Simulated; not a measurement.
Species: Mn+. Configuration: [Ar] 3d5 4s1. Calculated with a radial shooting solver on a logarithmic mesh with Libxc functionals: non-relativistic Kohn-Sham, LDA (Slater exchange, Perdew-Wang correlation), spin-polarised, spherical densities, point nucleus; open shells are filled with parallel spins first.

Unscreened Slater integrals over Kohn-Sham orbitals (eV). They are taken over the spin-up orbitals.

integral,value
"F0(4s,4s)",8.9155
"F0(4s,3d)",11.146
"G2(4s,3d)",1.5055
"F0(4s,3p)",11.453
"G1(4s,3p)",0.72188
"F0(4s,3s)",11.503
"G0(4s,3s)",0.51670
"F0(3d,3d)",21.873
"F2(3d,3d)",9.9266
"F4(3d,3d)",6.1388
"F0(3d,3p)",24.149
"F2(3d,3p)",11.245
"G1(3d,3p)",13.957
"G3(3d,3p)",8.4013
"F0(3d,3s)",24.671
"G2(3d,3s)",10.524
"F0(3p,3p)",27.119
"F2(3p,3p)",13.532
"F0(3p,3s)",27.762
"G1(3p,3s)",18.374
"F0(3s,3s)",28.465

Derived for the open shells (J is the average intra-shell exchange parameter used in DFT+U). 3d: Racah B = F2/49 - 5 F4/441 = 0.1330 eV, C = 35 F4/441 = 0.4872 eV, C/B = 3.66, F4/F2 = 0.618, J = (F2 + F4)/14 = 1.148 eV.

Run time: the run behind this took 0.25 s of wall time on one thread (processor not recorded).
